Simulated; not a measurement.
All-electron atom: Bk+ in [Rn] 5f9 7s1. All-electron calculation, scalar-relativistic Kohn-Sham, PBE, spin-polarised, spherical densities, point nucleus; open shells are filled with parallel spins first (spin-orbit coupling, left out, can overturn this in heavy ions). Program: a radial shooting solver on a logarithmic mesh with Libxc functionals.

Unscreened Slater integrals over Kohn-Sham orbitals (eV). They are taken over the spin-up orbitals.

integral     value
F0(7s,7s)   6.8533
F0(7s,5f)   8.6472
G3(7s,5f)  0.52824
F0(7s,6p)   8.3918
G1(7s,6p)  0.87847
F0(7s,6s)   8.5949
G0(7s,6s)  0.32610
F0(5f,5f)   20.444
F2(5f,5f)   9.9740
F4(5f,5f)   6.4574
F6(5f,5f)   4.7222
F0(5f,6p)   16.429
F2(5f,6p)   7.2476
G2(5f,6p)   4.9010
G4(5f,6p)   3.5728
F0(5f,6s)   19.147
G3(5f,6s)   6.0540
F0(6p,6p)   14.642
F2(6p,6p)   7.9694
F0(6p,6s)   16.147
G1(6p,6s)   9.8338
F0(6s,6s)   18.468

Derived for the open shells (J is the average intra-shell exchange parameter used in DFT+U). 5f: F4/F2 = 0.647, F6/F2 = 0.473, J = (286 F2 + 195 F4 + 250 F6)/6435 = 0.8224 eV.

The calculation behind this took 0.42 s (wall time) on one thread (processor not recorded).
